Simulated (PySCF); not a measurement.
**Electron correlation in Cm⁶⁹⁺ (curium, charge +69)**

Starting occupation: [Ar] 3d9, 3d3/2 with m_j = -3/2, -1/2, +1/2, +3/2, 3d5/2 with m_j = -3/2, -1/2, +1/2, +3/2, +5/2. Computed with PySCF 2.14 in an even-tempered Gaussian basis (15 s from 25 bohr⁻², ratio 2.8; 13 p from 32 bohr⁻², ratio 2.8; 8 d from 32 bohr⁻², ratio 2.8; 3 f from 110 bohr⁻², ratio 3), with X2C-1e with screened-nucleus spin-orbit coupling, Gaussian nucleus. Frozen: [Ne]; 17 electrons correlated; the 72 highest virtual spinors left out.

MP2 pair energies summed by pair of shells (mhartree):

```csv
pair,energy,share (%)
3d3/2-3d5/2,-154.50,24.3
3d5/2-3d5/2,-87.61,13.8
3d5/2-3p3/2,-79.07,12.5
3d3/2-3p3/2,-59.53,9.4
3d3/2-3d3/2,-57.38,9.0
3d5/2-3p1/2,-28.73,4.5
3p1/2-3p3/2,-28.72,4.5
3p3/2-3p3/2,-28.20,4.4
3d5/2-3s1/2,-25.53,4.0
3d3/2-3p1/2,-22.57,3.6
3d3/2-3s1/2,-21.03,3.3
3p3/2-3s1/2,-19.36,3.1
3p1/2-3s1/2,-10.53,1.7
3p1/2-3p1/2,-6.99,1.1
3s1/2-3s1/2,-5.01,0.8
```

Total MP2 correlation energy: -634.74 mhartree.

At this charge the one-electron X2C treatment keeps the bare 1/r₁₂, with no two-electron picture change or Breit term. The effect here is smaller than on the frozen 1s shell.

Timing: the PySCF run behind this took 2.1 s (wall time) on one thread of Arm Neoverse V1. The host was shared with other jobs, which can slow a run. Work shared with other runs, such as the integrals, isn't counted.
